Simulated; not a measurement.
Consider the substitution at a C–C bond: `CCCCC#N` + H₂Se → `N#CC[SeH]` + `CCC`.

Calculated with an electronic-structure code (gas phase, PBE0-D4/def2-TZVP geometries, no zero-point term in ΔE). CCSD(T)/CBS adds triple-zeta CCSD(T) − MP2 to the extrapolated MP2 energy (def2 sets, frozen cores). For Se outer-core shells are correlated without core-valence functions, which leaves a few kJ/mol of doubt a bond. Scalar relativity is left out up to krypton. Each species was taken in one conformer, which may not be the lowest.

```tsv
species	SCS-MP2/def2-QZVPP energy (Eh)
`CCCCC#N`	-250.24022
H₂Se	-2401.59263
`N#CC[SeH]`	-2532.91781
`CCC`	-118.90627
```

Question: Work out ΔE.

Answer: ΔE = (-2532.91781) + (-118.90627) − (-250.24022) − (-2401.59263) = 0.00877 Eh = +0.24 eV. CCSD(T)/CBS gives +0.28 eV.

Question: What do rigid-rotor, harmonic-oscillator terms from PBE0-D4/def2-TZVP frequencies (298.15 K, 1 bar) make of the CCSD(T)/CBS value? (An estimate is asked.)

Answer: the program gave: ΔZPE = +0.06 eV, ΔH = +0.33 eV, ΔS = 14 J/(mol·K), ΔG = +0.29 eV.

Largest T1 diagnostic among the species: 0.011.

From PBE to PBE0 (25 % exact exchange), in def2-TZVPP and without D4, ΔE moves by +0.05 eV. Leaving LDA and LC-ωPBE aside and taking each functional with its dispersion term where it has one, the values, not all of them listed here, spread over 0.12 eV, from BLYP-D4 to r2SCAN0-D4. LDA lies +0.14 eV from PBE without D4. At CCSD(T), def2-SVP lies +0.13 eV from the extrapolated value and def2-TZVPP −0.02 eV.

Wall-clock times of runs on species here (3 to 15 atoms): BLYP-D4/def2-TZVPP single point (4 runs), 0.5 to 2 s each on 2 threads, plus one NVIDIA H100 GPU for one of the runs; PBE0-D4/def2-TZVP vibrational analysis (4 runs), 4.5 s to 1.8 min each on 2 threads, plus one NVIDIA H100 GPU for one of the runs. They ran on AMD EPYC 7R13 or Arm Neoverse V2 (where recorded). Some hosts and some GPUs were shared, so the times are rough. The program was a development build.
